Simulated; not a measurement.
A nudged elastic band was laid between two geometries of C2H6OSi (10 atoms, charge 0, multiplicity 1).

Computed with RKS B3LYP-D4/def2-SVP.

```json
{"movable images": "5", "climbing image": "yes", "spring": "5.0 eV/Å²", "optimiser": "quadratic models (default)", "start path": "through a guess of the saddle point", "force threshold": "0.05 eV/Å", "iteration limit": "60", "end points": "relaxed"}
```

Initial state:

```xyz
10
Properties=species:S:1:pos:R:3
C -0.771 0.614 -0.982
C -0.332 -0.471 -0.030
O 0.999 -1.034 -0.322
Si 1.010 -0.307 1.209
H -0.030 1.425 -1.053
H -1.730 1.048 -0.655
H -0.911 0.199 -1.996
H -1.082 -1.265 0.111
H 1.145 -1.211 2.378
H 1.786 0.950 1.343
```

Final state:

```xyz
10
Properties=species:S:1:pos:R:3
C -0.704 0.654 -0.806
C -0.187 -0.382 0.159
O 1.290 -0.597 0.031
Si 0.625 0.079 1.848
H -0.228 1.637 -0.643
H -1.785 0.791 -0.646
H -0.557 0.360 -1.862
H -0.646 -1.368 0.016
H 0.593 -1.353 2.386
H 1.682 0.128 -0.480
```

Question: Which bonds break or form, and what moves?

Answer: Bonds broken: Si4–H10. Bonds formed: O3–H10.

Question: Give the energies along the band, and the barrier.

Answer: The run converged. The highest image is number 3 of 0 to 6, 209.9 kJ/mol above the first end and 105.7 kJ/mol above the last; the last end lies 104.2 kJ/mol above the first. A vibrational analysis at the climbing image gives one clearly imaginary mode, 1386i cm⁻¹: a first-order saddle point. The orbitals stay closed-shell, which can raise the energy where a bond breaks towards radicals; this wasn't checked here.

```csv
image,path coordinate (Å),energy (kJ/mol),Si4–H10 (Å),O3–H10 (Å)
0,0.00,0.0,1.48,2.71
1,0.57,17.8,1.47,2.48
2,1.14,120.8,1.47,1.96
3,1.72,209.9,1.61,1.37
4,2.15,145.9,1.95,1.01
5,2.58,113.0,2.30,0.97
6,3.01,104.2,2.56,0.97
```

Question: What is the geometry of the highest image?

Answer: 
```xyz
10
Properties=species:S:1:pos:R:3:forces:R:3
C -0.785 0.638 -0.928 -0.03 0.02 -0.01
C -0.166 -0.383 -0.006 0.01 0.00 0.02
O 1.162 -0.708 -0.239 0.00 -0.01 0.00
Si 0.777 0.049 1.620 0.00 -0.01 -0.02
H -0.206 1.574 -0.926 0.01 0.00 0.00
H -1.816 0.868 -0.617 0.01 0.00 0.00
H -0.812 0.259 -1.965 0.00 -0.01 0.00
H -0.757 -1.298 0.166 0.00 -0.01 0.00
H 0.783 -1.240 2.421 0.00 0.00 0.00
H 1.903 0.189 0.476 0.00 0.01 0.01
```

Question: What are the harmonic wavenumbers there?

Answer: 1386i, 217, 260, 374, 413, 550, 649, 709, 896, 927, 961, 1093, 1125, 1188, 1360, 1401, 1450, 1465, 1891, 2064, 3022, 3069, 3102, 3123 cm⁻¹.

Run time: 79 s on 2 threads of Intel(R) Xeon(R) CPU @ 2.60GHz (Ice Lake), with other jobs on the host, peak memory 0.2 GiB.
